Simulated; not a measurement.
Reactions of C3H8AlN (`[NH2][AlH][CH]1CC1`).

Program: an electronic-structure code. Geometries: PBE0-D4/def2-TZVP. ΔE: electronic, gas phase. CCSD(T)/CBS adds triple-zeta CCSD(T) − MP2 to the extrapolated MP2 energy (def2 sets, frozen cores). This one scheme is used for every species. DFT in def2-TZVPP. Elements past krypton have def2 core potentials. For Ge, Sb, Se outer-core shells are correlated without core-valence functions, which leaves a few kJ/mol of doubt a bond. Scalar relativity is left out up to krypton. One conformer a species, not always the lowest.

```json
{"reaction": "`[NH2][AlH][CH]1CC1` + `[CH3][SbH][OH]` → `[CH3][AlH][CH]1CC1` + `[NH2][SbH][OH]`", "CCSD(T)/CBS(def2) (kJ/mol)": "?"}
{"reaction": "`[NH2][AlH][CH]1CC1` + `CC(F)[SiH3]` → `C[CH]([SiH3])[AlH][NH2]` + `FC1CC1`", "CCSD(T)/CBS(def2) (kJ/mol)": "-9"}
{"reaction": "`[NH2][AlH][CH]1CC1` + `CNC` → `C[N](C)[AlH][NH2]` + `C1CC1`", "CCSD(T)/CBS(def2) (kJ/mol)": "-82"}
{"reaction": "`[NH2][AlH][CH]1CC1` + `[CH3][GeH3]` → `[NH2][AlH][CH2][GeH3]` + `C1CC1`", "CCSD(T)/CBS(def2) (kJ/mol)": "-9"}
{"reaction": "`[NH2][AlH][CH]1CC1` + NH₃ → `[NH2][AlH][NH2]` + `C1CC1`", "CCSD(T)/CBS(def2) (kJ/mol)": "-85"}
{"reaction": "`[NH2][AlH][CH]1CC1` + `C[SiH](C)C` → `C[SiH](C)[AlH][NH2]` + `CC1CC1`", "CCSD(T)/CBS(def2) (kJ/mol)": "44"}
{"reaction": "`[NH2][AlH][CH]1CC1` + `[SiH3]CC=[Se]` → `[NH2][AlH][CH2]C=[Se]` + `[SiH3]C1CC1`", "CCSD(T)/CBS(def2) (kJ/mol)": "?"}
{"reaction": "`[NH2][AlH][CH]1CC1` + `CC(C)N` → `C[CH](C)[AlH][NH2]` + `NC1CC1`", "CCSD(T)/CBS(def2) (kJ/mol)": "?"}
{"reaction": "`[NH2][AlH][CH]1CC1` + `NN([SiH3])[SiH3]` → `[NH2][AlH][N]([SiH3])[SiH3]` + `NC1CC1`", "CCSD(T)/CBS(def2) (kJ/mol)": "-224"}
```

(1) Fill in the missing values. (Estimate.)

Largest T1 diagnostic: 0.017, for `[NH2][AlH][CH2]C=[Se]`.

Results:

(1) The calculation gave: `[NH2][AlH][CH]1CC1` + `[CH3][SbH][OH]` → `[CH3][AlH][CH]1CC1` + `[NH2][SbH][OH]`: +81.7 kJ/mol; `[NH2][AlH][CH]1CC1` + `[SiH3]CC=[Se]` → `[NH2][AlH][CH2]C=[Se]` + `[SiH3]C1CC1`: -19.0 kJ/mol; `[NH2][AlH][CH]1CC1` + `CC(C)N` → `C[CH](C)[AlH][NH2]` + `NC1CC1`: +28.2 kJ/mol.

Wall-clock times of runs on species here (4 to 15 atoms): PBE0-D4/def2-TZVPP single point (25 runs), 0.46 to 8 s each on 2 to 4 threads, plus one NVIDIA H100 GPU for one of the runs; CCSD(T)/def2-TZVPP single point (25 runs), 1.6 s to 21 min each on 2 to 4 threads, plus one NVIDIA H100 GPU for one of the runs. They ran on various AMD EPYC, Arm Neoverse and Intel Xeon processors (where recorded). Some hosts and some GPUs were shared, and the program was a development build.
